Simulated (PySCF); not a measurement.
Run record: excited-state job, Cu(NCMe)(CF3) (`CC#[N]->[Cu][C](F)(F)F`).

Method: TDDFT B3LYP/def2-SVPD, vertical, gas phase, core orbitals frozen in the response (PySCF 2.14.0, density-fitted response routines). Geometry: PBE0-D3(BJ)/def2-SVP. A driver script takes a list of jobs; this job's settings line and coordinates (Å) are shown.

Command:
```bash
OMP_NUM_THREADS=1 python probes_run.py task.json out
```

Input:
```
{"job": {"kind": "uv", "xc": "B3LYP", "basis": "def2-SVPD", "ip": false, "nstates": 15}, "charge": 0, "multiplicity": 1}
Cu     0.011923    -0.019728    -1.314812
N      0.004570    -0.036323     0.562761
C     -0.002011    -0.035410     1.716898
C     -0.010269    -0.032523     3.162975
H     -0.928712     0.448016     3.529993
H      0.861891     0.521168     3.540081
H      0.026827    -1.065384     3.538466
C      0.027784     0.020521    -3.261267
F     -1.052987    -0.560485    -3.848579
F      1.097941    -0.606580    -3.820416
F      0.061093     1.281218    -3.775210
```

Output:
```
coarse grid: 51416 points
cycle   1  E = -2109.3377452561  dE =  1.469e+00  |g| = 2.962e+00  |ddm| = 6.255e+00
cycle   2  E = -2107.9393874259  dE =  1.398e+00  |g| = 3.568e+00  |ddm| = 2.160e+01
cycle   3  E = -2110.3964560147  dE = -2.457e+00  |g| = 5.225e-01  |ddm| = 1.996e+01
cycle   4  E = -2110.4033149415  dE = -6.859e-03  |g| = 4.812e-01  |ddm| = 6.369e-01
cycle   5  E = -2110.4361216298  dE = -3.281e-02  |g| = 8.805e-02  |ddm| = 3.694e-01
cycle   6  E = -2110.4370017978  dE = -8.802e-04  |g| = 5.312e-02  |ddm| = 1.303e-01
cycle   7  E = -2110.4375652312  dE = -5.634e-04  |g| = 1.160e-02  |ddm| = 4.731e-02
cycle   8  E = -2110.4375905770  dE = -2.535e-05  |g| = 4.023e-03  |ddm| = 1.961e-02
cycle   9  E = -2110.4375930834  dE = -2.506e-06  |g| = 1.349e-03  |ddm| = 6.055e-03
final grid: 108584 points
cycle  10  E = -2110.4374631549  dE =  2.300e-06  |g| = 4.241e-03  |ddm| = 9.152e-03
cycle  11  E = -2110.4374397729  dE =  2.338e-05  |g| = 1.348e-02  |ddm| = 2.358e-02
cycle  12  E = -2110.4374657448  dE = -2.597e-05  |g| = 2.578e-04  |ddm| = 1.787e-02
cycle  13  E = -2110.4374657582  dE = -1.339e-08  |g| = 8.472e-05  |ddm| = 3.381e-04
cycle  14  E = -2110.4374657598  dE = -1.624e-09  |g| = 9.632e-06  |ddm| = 8.761e-05
cycle  15  E = -2110.4374657598  dE = -1.091e-11  |g| = 3.989e-06  |ddm| = 1.310e-05
converged SCF energy = -2110.4374657598

Static polarisability (au): isotropic 72.957, principal 56.495 56.510 105.864

Singlet excitations
state   eV       nm        f      main configurations
  1   3.8137    325.1   0.01504   H->L 0.98
  2   3.8150    325.0   0.01497   H->L+1 0.98
  3   4.6661    265.7   0.00200   H->L+2 0.95
  4   4.9344    251.3   0.00000   H-1->L 0.50, H-2->L+1 0.49
  5   4.9354    251.2   0.00001   H-2->L 0.50, H-1->L+1 0.48
  6   4.9962    248.2   0.00000   H-3->L 0.52, H-4->L+1 0.45
  7   5.0229    246.8   0.00042   H-1->L+1 0.41, H-2->L 0.40
  8   5.0231    246.8   0.00041   H-2->L+1 0.41, H-1->L 0.40
  9   5.0415    245.9   0.00000   H-4->L+1 0.43, H-3->L 0.36
 10   5.0417    245.9   0.00000   H-4->L 0.40, H-3->L+1 0.39
 11   5.5268    224.3   0.11823   H->L+3 0.40, H-3->L+1 0.25, H-4->L 0.24
 12   5.5548    223.2   0.00045   H-5->L 0.97
 13   5.5566    223.1   0.00116   H-5->L+1 0.96
 14   5.9277    209.2   0.12662   H->L+4 0.92
 15   5.9295    209.1   0.12596   H->L+5 0.91

Triplet excitations (Tamm-Dancoff, eV): 3.6190 3.6208 4.5032 4.7283
```

The SCF starts on a coarse grid where the log names one; the energy can jump when the final grid takes over, and dE then counts from the start density on the new grid. H and L stand for HOMO and LUMO; the number after each pair is its weight.

Give the mean polarisability as a volume in Å³, and the ratio of the largest to the smallest principal value.

72.957 au × 0.148185 = 10.81 Å³; 105.864/56.495 = 1.87.

Give S1 in cm⁻¹ and kJ/mol.

3.8137 eV × 8065.54 = 30760 cm⁻¹; × 96.485 = 368.0 kJ/mol.

In short: HOMO -6.16 eV, LUMO -1.47 eV; lowest singlet 3.81 eV; lowest triplet 3.62 eV (Tamm–Dancoff); mean polarisability 73.0 au.

Time: 71 s of wall time (grids of density and orbitals included); peak memory 0.92 GiB. Hardware: Arm Neoverse V1, one thread, shared host.
Labels such as C1 count atoms from 1, the log's own numbers from 0.
